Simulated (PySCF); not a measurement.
A geometry optimisation on trimethyl phosphate (`COP(=O)(OC)OC`).

Computed with PBE0/def2-SV(P) geometry optimisation, gas phase (PySCF 2.14.0). Start geometry: GFN2-xTB. A driver script takes a list of jobs; this job's settings line and coordinates (Å) are shown.

Input:
```
{"job": {"xc": "PBE0", "basis": "def2-SV(P)", "grid": 1, "kind": "geom"}, "charge": 0, "multiplicity": 1}
C      2.319067    -1.122803     0.056905
O      1.008745    -1.037619    -0.479565
P      0.001589     0.003938     0.185756
O      0.061015     0.100495     1.647086
O     -1.405426    -0.435820    -0.421592
C     -2.128975    -1.450201     0.256216
O      0.316272     1.350218    -0.608558
C     -0.199982     2.560465    -0.078472
H      2.964426    -0.375547    -0.407042
H      2.295577    -0.961735     1.136196
H      2.689361    -2.123152    -0.166403
H     -1.805345    -2.434933    -0.084201
H     -3.182073    -1.302912     0.017199
H     -1.971656    -1.369420     1.333324
H     -0.201413     2.522373     1.012327
H      0.449138     3.363683    -0.426405
H     -1.217319     2.725001    -0.436448
```

Output:
```
step   0  E = -761.00758662  max force = 0.019494
step   1  E = -761.00957542  max force = 0.002153
step   2  E = -761.00962490  max force = 0.000734
step   3  E = -761.00965810  max force = 0.000916
step   4  E = -761.00970487  max force = 0.001916
step   5  E = -761.00972747  max force = 0.001469
step   6  E = -761.00974239  max force = 0.000365
optimisation converged
```

Energies in Eh; «max force» is the largest Cartesian gradient component in Eh/bohr.

Question: Give the first gradient maximum in eV/Å.

Answer: With 1 Eh/bohr = 51.422 eV/Å, 1.002 eV/Å.

Question: How much energy does the optimisation release, in kJ/mol?

Answer: E(step 0) − E(last step) = 0.002156 Eh, which is 5.7 kJ/mol.

In short: final energy -761.00974 Eh after 6 steps; dipole 0.87 D.

Question: Give the final coordinates.

Answer: 0.120 Å rms from the input after alignment:
```
atom  x, y, z in Å
C1     2.3048   -1.1285    0.1383
O2     0.9516   -1.0297   -0.2707
P3    -0.0115    0.0529    0.4106
O4     0.0851    0.1769    1.8803
O5    -1.4419   -0.3599   -0.1770
C6    -2.1722   -1.4239    0.4070
O7     0.3201    1.3717   -0.4327
C8    -0.2056    2.6241   -0.0302
H9     2.9050   -0.3217   -0.3178
H10    2.3879   -1.0737    1.2375
H11    2.6790   -2.1019   -0.2133
H12   -1.7669   -2.3962    0.0761
H13   -3.2133   -1.3291    0.0629
H14   -2.1400   -1.3658    1.5087
H15   -0.1347    2.7474    1.0643
H16    0.3919    3.4022   -0.5290
H17   -1.2600    2.7178   -0.3446
```

Question: Estimate the wall time. Hardware: Intel Xeon Platinum 8488C, one thread, shared host with 192 logical CPUs at a one-minute load of 34. And the peak memory of the process?

Answer: About 48 s, with 0.64 GiB resident at the peak, the Python interpreter and its libraries included.
Labels such as C1 count atoms from 1, the log's own numbers from 0.
